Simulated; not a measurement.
Molecular dynamics of MgSc₁₈

Input:

```yaml
accuracy: low
crystal:
  lattice:
    - [6.62, 0.0, 0.0]
    - [4.965, 8.599632, 0.0]
    - [0.0, 0.0, 17.27614]
  atoms:
    - { symbol: Sc, position: [0.0, 0.0, 0.0578833] }
    - { symbol: Sc, position: [0.5, 0.0, 0.0578833] }
    - { symbol: Sc, position: [0.0, 0.3333333, 0.0578833] }
    - { symbol: Sc, position: [0.5, 0.3333333, 0.0578833] }
    - { symbol: Sc, position: [0.0, 0.6666667, 0.0578833] }
    - { symbol: Sc, position: [0.5, 0.6666667, 0.0578833] }
    - { symbol: Sc, position: [-0.16865486, 0.22490392, 0.20123948] }
    - { symbol: Sc, position: [0.33291739, 0.2228054, 0.20157035] }
    - { symbol: Sc, position: [-0.16340459, 0.55475335, 0.20271782] }
    - { symbol: Sc, position: [0.3303307, 0.55622526, 0.20197016] }
    - { symbol: Sc, position: [-0.16614615, 0.88659727, 0.20048348] }
    - { symbol: Sc, position: [0.33379368, 0.88866451, 0.19904817] }
    - { symbol: Sc, position: [0.00273292, -0.00084581, 0.3400479] }
    - { symbol: Sc, position: [0.49738398, -0.00229856, 0.34252068] }
    - { symbol: Sc, position: [0.00519579, 0.32702127, 0.34875378] }
    - { symbol: Sc, position: [0.4984635, 0.33423635, 0.34591503] }
    - { symbol: Sc, position: [-0.00215792, 0.67222257, 0.351545] }
    - { symbol: Sc, position: [0.49643554, 0.67076083, 0.34306774] }
    - { symbol: Mg, position: [0.31229789, 0.89711086, 0.48308118] }
basis:
  ecutwfc: 420.0
kpoints:
  mp_grid: { grid: [3, 2, 1] }
hamiltonian:
  xc: pbesol
scf:
  occupations: { method: fermi_dirac, width: 0.15 }
  lower_state_search: "off"
md:
  timestep: 3.0
  n_steps: 170
  ensemble: nvt_nose_hoover
  temperature: 900.0
  initial_velocities: maxwell_boltzmann
  seed: 990866
  nose_hoover: { tau: 200.0, chain_length: 3 }
  constraints: [{ sites: [0, 1, 2, 3, 4, 5] }]
```

Command:

```bash
$ dft run input.yaml --threads 4 --pin off --max-ram 10240MiB --backend cpu --events-out ev --progress --plain --runs-dir out
```

It starts from a relaxed structure.

Output, in part (step lines):

```
md step     0: t =     0.00 fs  T =   900.0 K  F+E_penalty+E_count = -39908.56163305 eV  E_kin = 1.512342 eV  conserved = -39907.04929106 eV  (10 SCF iters)
md step     1: t =     3.00 fs  T =   893.0 K  F+E_penalty+E_count = -39908.54980088 eV  E_kin = 1.500558 eV  conserved = -39907.04924334 eV  (8 SCF iters)
md step     2: t =     6.00 fs  T =   871.7 K  F+E_penalty+E_count = -39908.51387019 eV  E_kin = 1.464747 eV  conserved = -39907.04913076 eV  (8 SCF iters)
md step     3: t =     9.00 fs  T =   837.1 K  F+E_penalty+E_count = -39908.45555728 eV  E_kin = 1.406635 eV  conserved = -39907.04895873 eV  (9 SCF iters)
md step     4: t =    12.00 fs  T =   790.8 K  F+E_penalty+E_count = -39908.37751930 eV  E_kin = 1.328891 eV  conserved = -39907.04873472 eV  (8 SCF iters)
md step     5: t =    15.00 fs  T =   735.0 K  F+E_penalty+E_count = -39908.28322682 eV  E_kin = 1.235001 eV  conserved = -39907.04846967 eV  (5 SCF iters)
md step     6: t =    18.00 fs  T =   671.9 K  F+E_penalty+E_count = -39908.17679210 eV  E_kin = 1.129082 eV  conserved = -39907.04817743 eV  (4 SCF iters)
md step     7: t =    21.00 fs  T =   604.4 K  F+E_penalty+E_count = -39908.06275979 eV  E_kin = 1.015680 eV  conserved = -39907.04787300 eV  (3 SCF iters)
[... lines left out ...]
md step   170: t =   510.00 fs  T =   905.2 K  F+E_penalty+E_count = -39907.41818351 eV  E_kin = 1.521122 eV  conserved = -39907.04710705 eV  (9 SCF iters)
```

The steps, from the saved trajectory:

```
time (fs)  T (K)  potential energy less start (eV)  conserved less start (meV/atom)
        0    900                             0.000                             0.00
       15    735                             0.278                             0.04
       30    403                             0.840                             0.12
       45    202                             1.182                             0.14
       60    238                             1.127                             0.11
       75    383                             0.896                             0.07
       90    479                             0.758                             0.06
      105    482                             0.787                             0.08
      120    448                             0.877                             0.10
      135    444                             0.921                             0.10
      150    482                             0.899                             0.10
      165    545                             0.840                             0.10
      180    612                             0.784                             0.09
      195    658                             0.764                             0.09
      210    649                             0.833                             0.09
      225    567                             1.018                             0.11
      240    465                             1.226                             0.13
      255    429                             1.316                             0.13
      270    471                             1.274                             0.12
      285    531                             1.202                             0.11
      300    580                             1.154                             0.12
      315    633                             1.099                             0.12
      330    693                             1.034                             0.12
      345    735                             1.000                             0.12
      360    746                             1.019                             0.12
      375    738                             1.068                             0.13
      390    738                             1.104                             0.13
      405    730                             1.152                             0.12
      420    677                             1.276                             0.13
      435    590                             1.454                             0.15
      450    551                             1.550                             0.17
      465    642                             1.433                             0.16
      480    830                             1.160                             0.12
      495    961                             0.996                             0.09
      510    905                             1.143                             0.11
```

All steps were run. The conserved energy stayed within 0.17 meV per atom of its start (net change 0.11 meV per atom), so the integration is sound. The mean temperature of the second half is 25 % below the set value. A run of 0.51 ps of so small a system gives no equilibrium averages. Limits of this set-up: coarse k mesh, thin slab, slab without dipole correction, a typed lattice constant that wasn't relaxed here, low accuracy level.

Mean squared displacements from the first frame to the last: Sc 0.06 Å², Mg 0.95 Å².

Last frame:

```xyz
19
Lattice="6.6200 0.0000 0.0000 4.9650 8.5996 0.0000 0.0000 0.0000 17.2761" Properties=species:S:1:pos:R:3
Sc 0.000 0.000 1.000
Sc 3.310 0.000 1.000
Sc 1.655 2.866 1.000
Sc 4.965 2.866 1.000
Sc 3.310 5.733 1.000
Sc 6.620 5.733 1.000
Sc -0.032 1.963 3.532
Sc 3.146 2.127 3.375
Sc 1.489 4.650 3.365
Sc 4.796 4.893 3.370
Sc 3.237 7.710 3.478
Sc 6.520 7.539 3.342
Sc -0.119 0.245 5.831
Sc 3.253 0.214 5.668
Sc 1.436 3.070 6.250
Sc 4.767 2.746 6.127
Sc 3.106 6.274 6.208
Sc 6.354 5.867 5.749
Mg 7.303 7.294 7.939
```

Run time: 16 min on 4 threads of Intel(R) Xeon(R) Platinum 8488C (Sapphire Rapids), with other jobs on the host, peak memory 2.6 GiB.
